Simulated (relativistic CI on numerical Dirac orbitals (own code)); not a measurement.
Electric-dipole lines of Fr XXVIII

Calculated at this level of theory: Dirac-Coulomb-Breit CI, orbitals from a KLI potential per configuration, a model potential for QED, unscaled Slater integrals (own radial code, finite nucleus).

Configurations in the expansion (outside the closed core [Kr]): 4d¹⁰4f¹⁴, 4d¹⁰4f¹³5s, 4d¹⁰4f¹²5s², 4d¹⁰4f¹³5p, 4d¹⁰4f¹²5s5p, 4d¹⁰4f¹²5p², 4d¹⁰4f¹²5s5d, 4d¹⁰4f¹³5d, 4d¹⁰4f¹²5p5d, 4d⁹4f¹³5s², 4d⁹4f¹⁴5s, 4d¹⁰4f¹³5f, 4d⁹4f¹³5s5p, 4d¹⁰4f¹³6s, 4d¹⁰4f¹²5d², 4d¹⁰4f¹³6p. Levels of other configurations are missing.

| λ vac (nm) | Lower | Upper | A (s⁻¹) | log gf | S velocity/length |
| --- | --- | --- | --- | --- | --- |
| 8.5353 | 4d¹⁰4f¹³5p ³D3 [6] | 4d¹⁰4f¹³5d ³G°4 [82] | 2.11e+11 | 0.32 | 0.99 |
| 8.5752 | 4d¹⁰4f¹³5p ³D3 [6] | 4d¹⁰4f¹³5d ³F°3 [81] | 3.95e+11 | 0.48 | 0.99 |
| 8.5762 | 4d¹⁰4f¹³5p ³G4 [7] | 4d¹⁰4f¹³5d ³G°4 [82] | 3.01e+11 | 0.48 | 0.99 |
| 8.6828 | 4d¹⁰4f¹³5p ³G3 [8] | 4d¹⁰4f¹³5d ³H°4 [91] | 4.69e+11 | 0.68 | 0.99 |
| 8.6967 | 4d¹⁰4f¹³5p ³G4 [7] | 4d¹⁰4f¹³5d ³H°5 [80] | 5.17e+11 | 0.81 | 0.99 |
| 8.7445 | 4d¹⁰4f¹³5p ³D3 [6] | 4d¹⁰4f¹³5d ³P°2 [79] | 5.12e+11 | 0.47 | 0.98 |
| 10.568 | 4d¹⁰4f¹²5s² ¹I6 [25] | 4d¹⁰4f¹²5s5p ¹I°6 [189] | 3.88e+11 | 0.93 | 0.98 |
| 10.678 | 4d¹⁰4f¹²5s² ³H6 [10] | 4d¹⁰4f¹²5s5p ³H°6 [128] | 3.51e+11 | 0.89 | 0.98 |
| 10.684 | 4d¹⁰4f¹²5s² ³H5 [15] | 4d¹⁰4f¹²5s5p ³H°5 [162] | 3.42e+11 | 0.81 | 0.98 |
| 10.725 | 4d¹⁰4f¹²5s² ³H4 [26] | 4d¹⁰4f¹²5s5p ³H°4 [186] | 3.47e+11 | 0.73 | 0.97 |
| 10.737 | 4d¹⁰4f¹²5s² ³F4 [11] | 4d¹⁰4f¹²5s5p ³G°5 [132] | 2.82e+11 | 0.73 | 1.08 |
| 10.766 | 4d¹⁰4f¹²5s² ³F4 [18] | 4d¹⁰4f¹²5s5p ¹G°4 [164] | 2.37e+11 | 0.57 | 0.97 |
| 10.794 | 4d¹⁰4f¹²5s² ³F4 [18] | 4d¹⁰4f¹²5s5p ³G°5 [163] | 3.09e+11 | 0.77 | 1.09 |
| 10.794 | 4d¹⁰4f¹²5s² ³H4 [26] | 4d¹⁰4f¹²5s5p ³I°5 [184] | 3.10e+11 | 0.77 | 1.10 |
| 10.797 | 4d¹⁰4f¹²5s² ³F4 [11] | 4d¹⁰4f¹²5s5p ³F°4 [130] | 2.79e+11 | 0.64 | 0.98 |
| 10.818 | 4d¹⁰4f¹²5s² ³H5 [15] | 4d¹⁰4f¹²5s5p ³I°6 [156] | 2.13e+11 | 0.69 | 1.11 |
| 10.825 | 4d¹⁰4f¹²5s² ³F4 [11] | 4d¹⁰4f¹²5s5p ³D°3 [129] | 2.46e+11 | 0.48 | 0.90 |
| 10.840 | 4d¹⁰4f¹²5s² ³H6 [10] | 4d¹⁰4f¹²5s5p ³I°7 [120] | 3.31e+11 | 0.94 | 1.12 |
| 10.866 | 4d¹⁰4f¹²5s² ¹I6 [25] | 4d¹⁰4f¹²5s5p ¹K°7 [182] | 3.27e+11 | 0.94 | 1.14 |
| 10.895 | 4d¹⁰4f¹²5s² ³H5 [15] | 4d¹⁰4f¹²5s5p ³G°4 [151] | 2.03e+11 | 0.51 | 0.86 |
| 10.939 | 4d¹⁰4f¹²5s² ¹I6 [25] | 4d¹⁰4f¹²5s5p ¹H°5 [179] | 2.64e+11 | 0.72 | 0.84 |
| 11.092 | 4d¹⁰4f¹³5s ³F°4 [2] | 4d¹⁰4f¹³5p ³F4 [17] | 1.36e+11 | 0.35 | 0.98 |
| 11.171 | 4d¹⁰4f¹³5s ³F°3 [3] | 4d¹⁰4f¹³5p ³F4 [17] | 8.77e+10 | 0.17 | 0.98 |
| 11.306 | 4d¹⁰4f¹³5s ³F°3 [3] | 4d¹⁰4f¹³5p ¹F3 [16] | 1.69e+11 | 0.36 | 0.97 |
| 11.381 | 4d¹⁰4f¹³5s ³F°4 [2] | 4d¹⁰4f¹³5p ³G5 [12] | 2.18e+11 | 0.67 | 0.98 |
| 11.387 | 4d¹⁰4f¹³5s ¹F°3 [5] | 4d¹⁰4f¹³5p ³G4 [23] | 2.14e+11 | 0.57 | 0.98 |
| 11.445 | 4d¹⁰4f¹³5s ³F°3 [3] | 4d¹⁰4f¹³5p ¹D2 [13] | 1.99e+11 | 0.29 | 0.88 |
| 12.200 | 4d¹⁰4f¹³5p ³G5 [12] | 4d¹⁰4f¹³5d ³H°6 [96] | 2.51e+11 | 0.86 | 0.99 |
| 12.206 | 4d¹⁰4f¹³5p ³G4 [23] | 4d¹⁰4f¹³5d ³H°5 [127] | 2.40e+11 | 0.77 | 0.99 |
| 12.264 | 4d¹⁰4f¹³5p ³F4 [17] | 4d¹⁰4f¹³5d ³G°5 [101] | 1.57e+11 | 0.59 | 0.99 |

Terms are leading LS components. Brackets give the number of a level in order of energy, since labels repeat. The list gives strong lines, with weight on those to low levels, among the lowest 200 of 1948 levels, so that lines to higher ones, which can be the strongest, are missing. Levels whose partners in the same complex of configurations lie outside the list can be far off, and so can their lines. Rates are taken at the computed energies, electric ones in the length gauge. A velocity-to-length ratio far from 1 marks an uncertain rate.

At this charge transitions that keep the count of f electrons are usually good to a few per cent. Terms inside the open d or f shell come out 10 to 20 % too wide with unscaled integrals. Levels that differ in their count of f electrons can be misplaced by several ten thousand cm⁻¹, since the correlation energy of f electrons is missing or only estimated; rates across such gaps can be off by orders of magnitude.

LS names give the leading component of a level, which can be under half, so a name can repeat, a term be missing and a line seem to break the LS rules.

The calculation behind this needed 1.8 s (wall time) on one thread (processor not recorded).
